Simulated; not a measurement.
C₂H₈BNO. The species carries charge 0 and has multiplicity 1. The bonds changed during the relaxation, so this is another structure than the one it started from.

Cartesian coordinates in Å:
```
B 1.123 0.642 0.197
C -0.314 0.184 -0.247
C -0.507 -1.325 -0.240
N -1.332 0.822 0.585
O 2.181 -0.163 -0.055
H 1.303 1.718 0.713
H -0.373 0.513 -1.308
H 0.252 -1.821 -0.847
H -0.443 -1.713 0.779
H -1.490 -1.596 -0.637
H -2.255 0.701 0.185
H -1.166 1.817 0.665
H 3.021 0.219 0.209
```

Q: List the harmonic frequencies (cm⁻¹, unscaled) at PBE0-D4/def2-TZVP. (An estimate is asked.)

A: Computed: 78, 207, 227, 249, 308, 410, 483, 636, 773, 832, 894, 948, 1001, 1020, 1076, 1152, 1187, 1211, 1317, 1348, 1399, 1438, 1486, 1498, 1651, 2539, 2860, 3042, 3110, 3138, 3517, 3603, 3892.

Q: Is this a minimum?

A: Yes, all 33 modes are real.

Q: Give the ideal-gas thermochemistry at 298.15 K and 1 bar (rigid rotor, harmonic oscillator; point group C1, symmetry number 1).

A: Zero-point energy 290.3 kJ/mol; H(298) − E = 310.4 kJ/mol; entropy 329.9 J/(mol·K), of which translation 162.3, rotation 108.1, vibration 59.4; G(298) − E = 212.0 kJ/mol. Modes under 100 cm⁻¹ are hindered rotations or soft bends, so the harmonic entropy is rough.

Q: And at 400, 500, 600, 800 and 1000 K?

A: 
| T (K) | H − E (kJ/mol) | S (J/mol/K) | G − E (kJ/mol) |
| --- | --- | --- | --- |
| 400 | 322.5 | 364.7 | 176.6 |
| 500 | 336.8 | 396.6 | 138.5 |
| 600 | 353.3 | 426.5 | 97.4 |
| 800 | 391.1 | 480.7 | 6.5 |
| 1000 | 433.8 | 528.3 | -94.5 |

Q: Rotational constants (cm⁻¹)?

A: 0.272, 0.119, 0.08801.

Wall times of runs on this molecule (13 atoms): PBE0-D4/def2-TZVP relaxation, 35 s; PBE0-D4/def2-TZVP vibrational analysis, 2.3 min. They ran on 4 threads of Arm Neoverse V2. The hosts were shared, so the times are rough. The program was a development build.
